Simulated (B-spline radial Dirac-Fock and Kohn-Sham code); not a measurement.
Compton profile of Pa⁸⁴⁺

System: the Pa⁸⁴⁺ ion in the configuration [He] 2s2 2p3.

Input of the calculation (task.json; shells as n, l, electrons):

```json
{"items": [{
  "Z": 91,
  "q": 84,
  "cfg": [[1, 0, 2], [2, 0, 2], [2, 1, 3]],
  "A": 231,
  "rrms": 5.6995,
  "do": ["scatter"],
  "s": [0.0, 0.07, 0.08, 0.1, 0.13, 0.16, 0.19, 0.24, 0.29, 0.36, 0.44, 0.54, 0.66, 0.81, 0.99, 1.22, 1.5, 1.84, 2.25, 2.77, 3.4, 4.17, 5.12],
  "pz": [0, 0.1, 0.2, 0.3, 0.4, 0.5, 0.6, 0.8, 1.0, 1.2, 1.4, 1.6, 1.8, 2.0, 2.5, 3.0, 4.0, 5.0, 7.0, 10.0, 15.0, 20.0, 30.0, 40.0, 60.0, 100.0],
  "hv_scatter": [1000, 2000, 8047.8, 10000, 17479.3, 30000, 50000, 200000]
}]}
```

Command: `python xray_run.py task.json out`

Model: the impulse approximation on Dirac-Fock orbitals of the configuration average with a finite nucleus. Program: a B-spline atomic structure program. pz is in atomic units of momentum; subshell profiles are per electron, for a selection of subshells; open shells are spread over both j values by their weights.

```csv
pz,J total,J 2s1/2,J 2p1/2,J 2p3/2
10,0.09551,0.0197,0.0124,0.0145
15,0.08126,0.0140,0.0119,0.0136
20,0.06604,0.00882,0.0109,0.0120
30,0.04072,0.00272,0.00797,0.00771
40,0.02531,0.000931,0.00503,0.00418
60,0.01173,0.000665,0.00169,0.00103
100,0.003663,0.000344,0.000227,7.94e-05
```

Problem. What is the peak value J(0), and which subshell contributes most to it?

Solution. J(0) = 0.1096. The 2s1/2 subshell gives the largest part, 48 %.

Mean momentum ⟨p⟩ by subshell (a.u.): 1s1/2 109, 2s1/2 40.1, 2p1/2 51.7, 2p3/2 42.2.
